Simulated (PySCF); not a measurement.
Orbital levels and atomic charges: C5H20B10Si

System: C5H20B10Si (borane carborane).

Cartesian coordinates (Å):
```
  1 C     0.0006    0.0694    0.1138
  2 B     0.8850    0.6674   -1.2347
  3 B     1.4296   -0.7593   -0.3469
  4 B    -0.0017    0.1302   -2.6586
  5 B     0.8864   -2.1911   -1.2239
  6 B    -1.4308   -0.7633   -0.3502
  7 B    -0.0013   -1.6436    0.1994
  8 B    -0.8822    0.6712   -1.2247
  9 B     1.4327   -0.7591   -2.1124
 10 C    -0.0006   -1.5702   -2.5421
 11 B    -0.8854   -2.1911   -1.2273
 12 B    -1.4340   -0.7546   -2.1116
 13 H     1.4756    1.6779   -1.1413
 14 H     2.3815   -0.6936    0.3398
 15 H    -0.0013    0.6361   -3.7199
 16 H     1.4667   -3.2062   -1.3462
 17 H    -2.3839   -0.7066    0.3331
 18 H    -0.0056   -2.1691    1.2508
 19 H    -1.4672    1.6861   -1.1155
 20 H     2.3727   -0.8338   -2.8146
 21 H    -0.0009   -2.1394   -3.4635
 22 H    -1.4668   -3.2057   -1.3485
 23 H    -2.3740   -0.8295   -2.8137
 24 Si    0.0010    1.0688    1.7320
 25 C     0.7414    2.8088    1.4540
 26 C     1.0379    0.1868    3.0740
 27 C    -1.7783    1.2825    2.3967
 28 H     0.1784    3.3734    0.7174
 29 H     0.7308    3.3762    2.3799
 30 H     1.7710    2.7600    1.1148
 31 H     0.6470   -0.7989    3.3040
 32 H     2.0727    0.0662    2.7707
 33 H     1.0328    0.7625    3.9948
 34 H    -2.2439    0.3278    2.6192
 35 H    -2.4143    1.8013    1.6862
 36 H    -1.7716    1.8626    3.3149
```

Method: PBE0/6-31G*, gas phase, PySCF, fitting set def2-universal-JFIT up to Ne and JKFIT beyond, grid level 1.

(1) Give the orbital energies near the gap.

(2) Give the partial charges of the non-hydrogen atoms.

Answers

(1) 
```tsv
orbital	eV
HOMO-4	-8.84
HOMO-3	-8.84
HOMO-2	-8.83
HOMO-1	-8.48
HOMO	-8.47
LUMO	0.05
LUMO+1	0.06
LUMO+2	0.86
LUMO+3	0.86
```

(2) 
| atom | Mulliken | IAO | Hirshfeld |
| --- | --- | --- | --- |
| C1 | -0.49 | -0.28 | -0.05 |
| B2 | -0.03 | -0.08 | 0.01 |
| B3 | -0.04 | -0.08 | 0.01 |
| B4 | -0.05 | -0.07 | 0.02 |
| B5 | -0.06 | -0.07 | 0.02 |
| B6 | -0.03 | -0.08 | 0.01 |
| B7 | -0.04 | -0.08 | 0.01 |
| B8 | -0.04 | -0.08 | 0.01 |
| B9 | -0.05 | -0.07 | 0.01 |
| C10 | -0.48 | -0.17 | 0.01 |
| B11 | -0.05 | -0.07 | 0.01 |
| B12 | -0.05 | -0.07 | 0.02 |
| Si24 | 0.85 | 1.08 | 0.38 |
| C25 | -0.77 | -0.71 | -0.20 |
| C26 | -0.78 | -0.71 | -0.20 |
| C27 | -0.77 | -0.71 | -0.20 |

The PySCF run behind this (36 atoms in its input) took 2.3 min of wall time on one thread of Arm Neoverse V1, with a peak memory of 0.63 GiB. The host was shared with other jobs, which can slow a run.
